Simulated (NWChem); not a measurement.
```json
[
 {"": "A", "SMILES": "[GeH3][PH2]", "formula": "GePH5", "geometry optimised at": "PBE-D3(BJ)/def2-SVP"},
 {"": "B", "SMILES": "[GeH]1([O]C[O]1)[Cl]", "formula": "CH3ClGeO2", "geometry optimised at": "PBE-D3(BJ)/def2-SVP"},
 {"": "C", "SMILES": "[F][SnH]", "formula": "SnHF, singlet", "geometry optimised at": "PBE0/def2-SVP"},
 {"": "D", "SMILES": "O1[Si@H](C=C1)Cl", "formula": "C2H3ClOSi", "geometry optimised at": "B3LYP/6-31G* (spherical d)"}
]
```

Problem. Rank by dipole moment, lowest first, as NWChem gives it at B3LYP/def2-SVP; def2 core potentials past Kr. Flexible species stand in one conformer each, which need not be the lowest.

Solution. A (0.69 D), B (1.37 D), D (1.76 D), C (2.67 D)
